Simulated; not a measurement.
A rate constant, worked out

An elementary step of CH7GeN, closed shell (CH₇GeN ([CH3][GeH2][NH2]) → CH₄Ge ([CH2][GeH2]) + NH₃; Ge–N, C–H broken or loosened, N–H formed or tightened). The start structure is the reactant molecule, and the electronic barrier above it is 2.605 eV by CCSD(T) at an estimated basis limit (MP2 extrapolated from triple and quadruple zeta, plus CCSD(T) − MP2 in triple zeta). Program: an electronic-structure code. Basis: def2-TZVPP and def2-QZVPP. Cores are frozen in the correlated methods. Filled d shells of the heavier atoms are correlated. The def2 sets are not built for correlating such inner shells, so the correlated values are less sure here. Extrapolation: Hartree–Fock as exp(−7.88 √X), correlation as X^−2.97. Harmonic wavenumbers at PBE0-D4/def2-TZVP, in cm⁻¹:

Start: 127, 144, 211, 459, 552, 613, 637, 698, 714, 848, 861, 888, 931, 1264, 1454, 1456, 1585, 2082, 2145, 3063, 3150, 3160, 3553, 3644.

Saddle: 1272i, 227, 372, 380, 410, 540, 556, 733, 747, 767, 808, 850, 873, 885, 1377, 1508, 1578, 1789, 2123, 2135, 3095, 3172, 3492, 3604.

Work out the transition-state-theory rate constant at 400 K from these numbers alone (harmonic vibrations; rotation, path degeneracy and anharmonicity left out), and the Wigner tunnelling factor. Use 1 cm⁻¹ = 1.2398 × 10⁻⁴ eV and k_B = 8.617 × 10⁻⁵ eV/K.

Zero-point energies, half the sums: start 34239/2 cm⁻¹ = 2.1225 eV; saddle, real modes only, 32021/2 cm⁻¹ = 1.9850 eV.
Barrier with zero-point energy: 2.605 + 1.9850 − 2.1225 = 2.4675 eV.
k_BT = 0.03447 eV, so the barrier is 71.59 k_BT.
Vibrational partition functions from the zero-point level, ln q = −Σ ln(1 − exp(−hν/k_BT)): start 3.487, saddle 2.161.
k = (k_BT/h) exp(ln q‡ − ln q) exp(−E0/k_BT), with log₁₀(k_BT/h in s⁻¹) = 12.92: log₁₀ k = 12.92 + (-1.326 − 71.59)/2.3026 = -18.75, so k ≈ 2 × 10^(-19) s⁻¹.
Wigner factor: 1 + (hν‡/k_BT)²/24 = 1 + (4.58)²/24 = 1.87, too large for this simple formula to be trusted. A change of 1 kcal/mol (0.043 eV) in the barrier would change k by a factor of 3.5 at this temperature.

T1 diagnostic: at most 0.014.

Labels in which every atom is bracketed show which atoms are joined, not bond orders.

For scale, one of the runs: CCSD(T)/def2-TZVPP, 208 basis functions, launched by `dft run in.yaml --threads 4 --pin off --events-out ev --progress --plain --max-ram 9574MiB`. Time: 81 s of wall clock on 4 CPU threads of an Arm Neoverse V1; the host was shared. Peak host memory: 2.9 GiB.
